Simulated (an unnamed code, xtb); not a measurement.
# C3H3FO2Sn: which of two structures lies lower

Structure I: `[F][Sn-]1[O]C=CC=[O+]1`, a singlet. Structure II: a singlet given by its coordinates. Both are isolated molecules in the gas phase, relaxed with PBE0-D4/def2-SVP.

I (Å):

```xyz
10

C     1.2402    1.1981   -1.0590
C     0.6844   -0.0494   -1.3571
C    -0.3893   -0.2440   -2.2309
F    -1.9991    2.6116   -0.9008
O     0.8671    2.3320   -1.4732
O    -1.0514    0.6340   -2.8530
Sn   -0.9767    2.8060   -2.5613
H     2.1252    1.2060   -0.3940
H     1.1419   -0.9314   -0.9080
H    -0.6955   -1.2904   -2.4228
```

II (Å):

```csv
atom,x (Å),y (Å),z (Å)
C,-1.4238,1.5037,-2.1873
C,-0.1395,1.1982,-1.8745
C,0.1194,0.7458,-0.5024
F,2.1208,-1.3899,-2.2668
O,1.2562,0.4459,-0.1393
O,0.9059,1.2830,-2.6574
Sn,2.7232,0.4543,-1.9772
H,-1.6925,1.8469,-3.1878
H,-2.2084,1.4081,-1.4353
H,-0.7191,0.6849,0.2177
```

Close contacts (Å): C1–C2 1.36, C2–C3 1.47, C2–O6 1.31, C3–O5 1.23, F4–Sn7 1.96, O5–Sn7 2.35, O6–Sn7 2.11, C1–H8 1.09, C1–H9 1.09, C3–H10 1.11.

Energies in hartree; the thermal terms are from GFN2-xTB frequencies at re-optimised GFN2-xTB minima (ideal gas, soft modes damped towards free rotors, one conformer each, 298.15 K, 1 atm) and include the zero-point energy:

|  | I | II |
| --- | --- | --- |
| E, CCSD(T)/def2-SVP | −578.741119 | −578.722705 |
| E, MP2/def2-SVP | −578.674236 | −578.654797 |
| E, MP2/def2-TZVPP | −579.587135 | −579.571500 |
| zero-point energy | 0.055125 | 0.054422 |
| H(298 K) − E | 0.064417 | 0.063765 |
| G(298 K) − E | 0.020344 | 0.019645 |

Correct the CCSD(T) difference for the basis set by the MP2 change, then work out ΔE, ΔE₀, ΔH and ΔG for I → II in kJ/mol (1 Eh = 2625.50 kJ/mol) and the equilibrium ratio [II]/[I].

1. Differences II − I: CCSD(T) +0.018414, MP2 in the small set +0.019439, MP2 in the large set +0.015635 Eh.
2. ΔE = +0.018414 + (+0.015635 − (+0.019439)) = +0.014610 Eh = +38.36 kJ/mol.
3. ΔE₀ = ΔE + ΔZPE = +0.014610 + (−0.000703) Eh = +36.51 kJ/mol.
4. ΔH = ΔE + (−0.000652) Eh = +36.65 kJ/mol.
5. ΔG = ΔE + (−0.000699) Eh = +36.52 kJ/mol, so ΔS = (ΔH − ΔG)/T = +0.4 J/(mol K).
6. kT = 0.9442 mEh, so K = [II]/[I] = exp(−ΔG/kT) = exp(−14.73) ≈ 4.0 × 10^−7.

Structure I is favoured at this temperature. An error of 4 kJ/mol in ΔG would change K by a factor of 5. Mirror images and further conformers aren't counted.

Other levels gave ΔE = +59.7 (PBE0-D4/def2-SVP); +68.7 (HF/def2-SVP); +51.0 (MP2/def2-SVP); +48.3 (CCSD(T)/def2-SVP) kJ/mol. The correlated steps freeze 10 core orbitals; the filled d shell of Sn is correlated, in a basis made for valence electrons. Atoms past krypton carry core potentials in the def2 sets, without spin–orbit terms. Programs: unnamed code, xtb 6.7.1.

Wall times with 10 atoms in the input: unnamed code (10 runs), 0.73 to 39 s each. They ran on 2 threads of Intel Xeon 6975P-C (Granite Rapids). Each time covers all that its run computed. The hosts were shared, so the times are rough. The unnamed code was a development build.
